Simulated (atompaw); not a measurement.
# Plane-wave convergence, PAW (atompaw) potential for osmium (Os)

atompaw 4.2.0.5 input, output lines left out:

```
Os 76
LDA-PW scalarrelativistic loggrid 2001 logderivrange -6 5 276
6 6 5 4 0 0
6 0 1.5
6 1 0
5 2 6
0 0 0
c
c
c
c
c
v
c
c
c
v
v
c
c
v
c
2
2.70 2.25 1.75 1.55
y
4.1
n
n
y
-0.2
n
custom rrkj gramschmidtortho besselshape
bessel
2.70
2.70
1.35
2.70
2.70
2.70
```

The pseudo-atom Hamiltonian at the reference potential is diagonalised in spherical Bessel functions j_l(qr) that vanish at 20 bohr, with q² up to the cutoff. All-electron valence levels (Ry): 6s -0.7223, 5p -4.0408, 6p -0.3102, 5d -0.7573.

Problem. How do the lowest levels (Ry) of each channel move with the cutoff, and are there ghosts?

Solution.

```
cutoff (Ry)     s #1     p #1     p #2     p #3     d #1    f #1  Σ f·Δε (mRy)
          8  -0.7222  -0.3102  -0.0412   0.0707  -0.7283  0.0349       22559.0
         12  -0.7223  -2.5324  -0.3102  -0.0412  -0.7554  0.0349        9063.0
         15  -0.7223  -3.4309  -0.3102  -0.0412  -0.7570  0.0349        3662.3
         21  -0.7223  -3.8631  -0.3103  -0.0412  -0.7572  0.0349        1067.6
         30  -0.7223  -4.0193  -0.3103  -0.0412  -0.7573  0.0349         130.1
         40  -0.7223  -4.0385  -0.3103  -0.0412  -0.7573  0.0349          14.4
         45  -0.7223  -4.0403  -0.3103  -0.0412  -0.7573  0.0349           3.8
         55  -0.7223  -4.0405  -0.3103  -0.0412  -0.7573  0.0349           2.3
         70  -0.7223  -4.0406  -0.3103  -0.0412  -0.7573  0.0349           1.6
         80  -0.7223  -4.0408  -0.3103  -0.0412  -0.7573  0.0349           0.8
        100  -0.7223  -4.0408  -0.3103  -0.0412  -0.7573  0.0349           0.4
        400  -0.7223  -4.0409  -0.3103  -0.0412  -0.7573  0.0349           0.0
```

Result: no extra level below or beside the all-electron valence levels (s, p, d, f tested); 10 mRy is reached at 45 Ry and 1 mRy at 80 Ry.

The atompaw run behind this took 21 s (wall time) on one thread (processor not recorded).
